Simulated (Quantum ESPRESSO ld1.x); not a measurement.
Values are calculated unless marked as measured or tabulated.
Fr10+, configuration [Xe] 4f14 5d9.

Code: ld1.x of Quantum ESPRESSO 7.5. Model: non-relativistic Kohn-Sham, LDA (Slater exchange, VWN5 correlation), spin-unpolarised, spherical densities, point nucleus; relativity is left out, which matters for an element this heavy.

Energy parts (hartree):
part                       energy
total                 -22445.1732
kinetic                22438.7401
electron-nucleus      -52927.3076
Hartree                 8427.3662
exchange-correlation    -383.9718

Orbitals (lengths in bohr, moments of r in powers of bohr; <r^-3> diverges for s and p1/2; r(90%) holds 90 % of the orbital's charge):
orbital  occ.  eigenvalue (hartree)  <r^-3>  <1/r>      <r>  r(90%)
1s          2            -3288.4777       -  86.40  0.01740  0.0309
2s          2             -566.9059       -  20.43  0.07297   0.112
2p          6             -547.5961   23600  20.48  0.06156  0.0993
3s          2             -143.0985       -  7.997   0.1826   0.266
3p          6             -133.7486    5269  7.961   0.1734   0.258
3d         10             -116.2320   952.1  7.907   0.1506   0.232
4s          2              -37.9568       -  3.574   0.3942   0.562
4p          6              -33.7437    1317  3.495   0.3949   0.569
4d         10              -25.9074   215.8  3.335   0.3942   0.583
4f         14              -15.1441   52.85  3.070   0.3888   0.606
5s          2              -11.4413       -  1.624   0.8295    1.17
5p          6               -9.8799   296.5  1.535   0.8695    1.24
5d          9               -7.1856   39.86  1.340   0.9766    1.41

The highest occupied level is 5d at -195.53 eV. Summed over all electrons, <r^2> = 22.57 bohr^2, which gives a Langevin (diamagnetic) susceptibility term of -17.9 x 10^-6 cm^3/mol. The density falls to 0.001 e/bohr^3 at r = 2.30 bohr.

Run time: the calculation behind this took 1.4 s of wall time on one thread (processor not recorded).
